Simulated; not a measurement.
`SS[SiH]1CO1`, relaxed with RKS PBE0-D4/def2-TZVP from a PBE-D4/def2-SVP geometry. The force threshold is 0.005 eV/Å; the program also tests the step.

The species carries charge 0 and has multiplicity 1.

Start:

```xyz
9

S     2.035    1.043    1.043
S     0.564    2.125   -0.026
Si   -0.707    0.490   -0.617
C    -0.258   -1.279   -0.494
O    -1.106   -0.663    0.568
H     1.315    0.879    2.194
H    -1.812    1.048   -1.457
H    -0.777   -2.066   -1.076
H     0.746   -1.578   -0.136
```

| step | energy (eV) | largest force (eV/Å) | largest move (Å) |
| --- | --- | --- | --- |
| 1 | -32685.9769 | 1.082 | 0.000 |
| 2 | -32686.0520 | 0.723 | 0.044 |
| 3 | -32686.0672 | 0.191 | 0.076 |
| 4 | -32686.0703 | 0.096 | 0.074 |
| 5 (rejected) | -32686.0673 | 0.149 | 0.057 |
| 6 | -32686.0723 | 0.036 | 0.029 |
| 7 (rejected) | -32686.0722 | 0.054 | 0.019 |
| 8 | -32686.0727 | 0.009 | 0.010 |
| 9 | -32686.0727 | 0.009 | 0.012 |
| 10 | -32686.0728 | 0.005 | 0.002 |

End:

```xyz
9

S     2.002    1.042    1.041
S     0.562    2.075   -0.017
Si   -0.697    0.465   -0.584
C    -0.257   -1.277   -0.523
O    -1.102   -0.669    0.544
H     1.341    0.969    2.211
H    -1.773    1.033   -1.424
H    -0.787   -2.034   -1.097
H     0.711   -1.603   -0.150
```

It took 49 s on 4 threads of a server CPU on a shared host, with 0.57 GiB of host memory at the peak.
